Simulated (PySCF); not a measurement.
C5H13N2 (SMILES C[N]CCN(C)C), doublet, geometry from GFN2-xTB; HF/6-31G (PySCF).

PySCF was given this input:
```python
from pyscf import gto, scf

mol = gto.Mole()
mol.atom = '''
    C     2.923986   -0.432387   -0.890644
    N     2.274632    0.237959    0.165091
    C     0.980676    0.699198   -0.081523
    C    -0.090387   -0.392709    0.286009
    N    -1.412568    0.116310    0.058865
    C    -2.002841    0.749954    1.213438
    C    -2.315195   -0.778660   -0.625453
    H     2.505512   -0.225021   -1.888124
    H     3.984255   -0.165862   -0.870972
    H     2.878746   -1.518045   -0.718814
    H     0.790880    1.561198    0.565170
    H     0.794904    0.975210   -1.134005
    H     0.094657   -1.258077   -0.352629
    H     0.080197   -0.684162    1.329275
    H    -2.907972    1.275635    0.911032
    H    -1.301590    1.474161    1.623057
    H    -2.262832    0.029071    2.003793
    H    -2.592917   -1.653505   -0.017601
    H    -1.851188   -1.127182   -1.546671
    H    -3.224534   -0.235680   -0.882171
'''
mol.basis = '6-31g'
mol.charge = 0
mol.spin = 1
mol.verbose = 4
mol.build()

mf = scf.UHF(mol)
mf.DIIS = scf.EDIIS
mf.kernel()
mf.analyze()
```

What the program printed (banner, timings and long lists left out):

```
PySCF version 2.14.0

[INPUT] verbose = 4
[INPUT] num. atoms = 20
[INPUT] num. electrons = 57
[INPUT] charge = 0
[INPUT] spin (= nelec alpha-beta = 2S) = 1
[INPUT] symmetry False subgroup None
[INPUT] Mole.unit = angstrom
[INPUT] Symbol           X                Y                Z      unit          X                Y                Z       unit  Magmom
[...]
nuclear repulsion = 320.320470696244
number of shells = 61
number of NR pGTOs = 206
number of NR cGTOs = 89
basis = 6-31g
ecp = {}

******** <class 'pyscf.scf.uhf.UHF'> ********
method = UHF
initial guess = minao
damping factor = 0
level_shift factor = 0
DIIS = <class 'pyscf.scf.diis.EDIIS'>
diis_start_cycle = 1
diis_space = 8
diis_damp = 0
SCF conv_tol = 1e-09
SCF conv_tol_grad = None
SCF max_cycles = 50
direct_scf = True
direct_scf_tol = 1e-13
number electrons alpha = 29  beta = 28
Set gradient conv threshold to 3.16228e-05
init E= -306.900091188286

cycle= 1 E= -305.466269269825  delta_E= 1.43  |g|= 0.326  |ddm|= 2.77
cycle= 2 E= -305.562487109287  delta_E= -0.0962  |g|= 0.168  |ddm|= 0.567
cycle= 3 E= -305.582006214721  delta_E= -0.0195  |g|= 0.079  |ddm|= 0.328
cycle= 4 E= -305.586835466847  delta_E= -0.00483  |g|= 0.0469  |ddm|= 0.134
cycle= 5 E= -305.588174688503  delta_E= -0.00134  |g|= 0.0248  |ddm|= 0.0897
cycle= 6 E= -305.588568437622  delta_E= -0.000394  |g|= 0.0138  |ddm|= 0.0398
cycle= 7 E= -305.588691007138  delta_E= -0.000123  |g|= 0.00689  |ddm|= 0.0234
cycle= 8 E= -305.588731650386  delta_E= -4.06e-05  |g|= 0.00437  |ddm|= 0.0118
cycle= 9 E= -305.588749106864  delta_E= -1.75e-05  |g|= 0.00276  |ddm|= 0.00781
cycle= 10 E= -305.58875425974  delta_E= -5.15e-06  |g|= 0.00185  |ddm|= 0.00211
cycle= 11 E= -305.588757952545  delta_E= -3.69e-06  |g|= 0.0019  |ddm|= 0.00263
cycle= 12 E= -305.588763141546  delta_E= -5.19e-06  |g|= 0.00136  |ddm|= 0.00341
cycle= 13 E= -305.588766543287  delta_E= -3.4e-06  |g|= 0.00105  |ddm|= 0.00246
cycle= 14 E= -305.588763149453  delta_E= 3.39e-06  |g|= 0.00136  |ddm|= 0.00245
cycle= 15 E= -305.588766546182  delta_E= -3.4e-06  |g|= 0.00105  |ddm|= 0.00245
cycle= 16 E= -305.588766912503  delta_E= -3.66e-07  |g|= 0.000994  |ddm|= 0.000264
cycle= 17 E= -305.588769010076  delta_E= -2.1e-06  |g|= 0.000836  |ddm|= 0.00175
cycle= 18 E= -305.588769034093  delta_E= -2.4e-08  |g|= 0.000833  |ddm|= 1.98e-05
cycle= 19 E= -305.58876938775  delta_E= -3.54e-07  |g|= 0.000795  |ddm|= 0.000298
cycle= 20 E= -305.588770822485  delta_E= -1.43e-06  |g|= 0.000698  |ddm|= 0.00134
[...]
SCF not converged.
Total Energy =                        -305.588776006751516
[...]
spin_pop of  16 H 2s        0.00001
spin_pop of  17 H 1s       -0.00005
spin_pop of  17 H 2s        0.00002
spin_pop of  18 H 1s       -0.00007
spin_pop of  18 H 2s        0.00000
spin_pop of  19 H 1s        0.00028
spin_pop of  19 H 2s        0.00000
 ** Mulliken Spin Density (per atom)  **
spin density of  0 C =     -0.10704
spin density of  1 N =      1.00400
spin density of  2 C =     -0.11636
spin density of  3 C =      0.08718
spin density of  4 N =      0.00151
spin density of  5 C =      0.00023
spin density of  6 C =      0.00229
spin density of  7 H =      0.00713
spin density of  8 H =      0.03038
spin density of  9 H =      0.06165
spin density of  10 H =      0.02261
spin density of  11 H =      0.01720
spin density of  12 H =     -0.00614
spin density of  13 H =     -0.00501
spin density of  14 H =     -0.00008
spin density of  15 H =     -0.00009
spin density of  16 H =      0.00034
spin density of  17 H =     -0.00003
spin density of  18 H =     -0.00006
spin density of  19 H =      0.00029
 ** Mulliken pop alpha/beta on meta-lowdin orthogonal AOs **
 ** Mulliken pop       alpha | beta **
In total            29.00000 | 28.00000
 ** Mulliken atomic charges   ( Nelec_alpha | Nelec_beta ) **
charge of  0C =     -0.21073  (     3.05185      3.15889 )
charge of  1N =     -0.20911  (     4.10656      3.10256 )
charge of  2C =     -0.09209  (     2.98787      3.10422 )
charge of  3C =     -0.07029  (     3.07873      2.99155 )
charge of  4N =     -0.25152  (     3.62651      3.62500 )
charge of  5C =     -0.18702  (     3.09363      3.09340 )
charge of  6C =     -0.18405  (     3.09317      3.09088 )
charge of  7H =      0.07698  (     0.46508      0.45794 )
charge of  8H =      0.11791  (     0.45623      0.42585 )
charge of  9H =      0.11099  (     0.47533      0.41368 )
charge of  10H =      0.10319  (     0.45971      0.43710 )
charge of  11H =      0.07699  (     0.47011      0.45291 )
charge of  12H =      0.08971  (     0.45208      0.45822 )
charge of  13H =      0.08381  (     0.45559      0.46060 )
charge of  14H =      0.10212  (     0.44890      0.44898 )
charge of  15H =      0.10319  (     0.44836      0.44845 )
charge of  16H =      0.06874  (     0.46580      0.46546 )
charge of  17H =      0.06783  (     0.46607      0.46610 )
charge of  18H =      0.10093  (     0.44950      0.44957 )
charge of  19H =      0.10243  (     0.44893      0.44864 )
Dipole moment(X, Y, Z, Debye): -1.24285, -1.07643, -1.01180
```

Convergence was not reached.
